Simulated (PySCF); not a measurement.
## Spinor energies of Rn⁶⁸⁺ (radon, charge +68)

Start: [Ar]. Calculated with PySCF 2.14 in an uncontracted even-tempered set (17 s from 24 bohr⁻², ratio 2.4; 15 p from 31 bohr⁻², ratio 2.4; 4 d from 110 bohr⁻², ratio 2.6; 4 f from 170 bohr⁻², ratio 2.6): generalised Hartree-Fock with the X2C-1e Hamiltonian and a Gaussian nucleus; one run each with spin-orbit coupling (SO) switched off, then screened by Boettger's factors.

| spinor shell | electrons | ε, spin-free (eV) | ε, screened SO (eV) | weight of nominal j (screened SO) | rms radius, screened SO (bohr) |
| --- | --- | --- | --- | --- | --- |
| 1s1/2 | 2 | -104605.3 | -104557.3 | 1.000 | 0.0169 |
| 2s1/2 | 2 | -23640.1 | -23625.9 | 1.000 | 0.0676 |
| 2p1/2 | 2 | -20919.3 | -22958.8 | 1.000 | 0.0569 |
| 2p3/2 | 4 | -20919.3 | -20158.7 | 1.000 | 0.0653 |
| 3s1/2 | 2 | -9280.8 | -9276.6 | 1.000 | 0.164 |
| 3p1/2 | 2 | -8472.5 | -9003.8 | 1.000 | 0.155 |
| 3p3/2 | 4 | -8472.5 | -8269.3 | 1.000 | 0.169 |

```csv
quantity,spin-free,screened SO
E (hartree),-18190.74908,-18241.34388
M_J,0,0
⟨J²⟩,0.000,0.000
⟨L²⟩,0.000,0.111
⟨S²⟩,0.000,0.111
```

Breit and QED terms are absent; they matter most for the inner s and p1/2 levels.

Densities and radii are taken from the X2C orbitals without a picture-change correction, which distorts them close to the nucleus.

Without spin-orbit coupling the j labels of p, d and f shells carry no meaning; the spin-free column gives the mean over the occupied spinors of each nl shell.
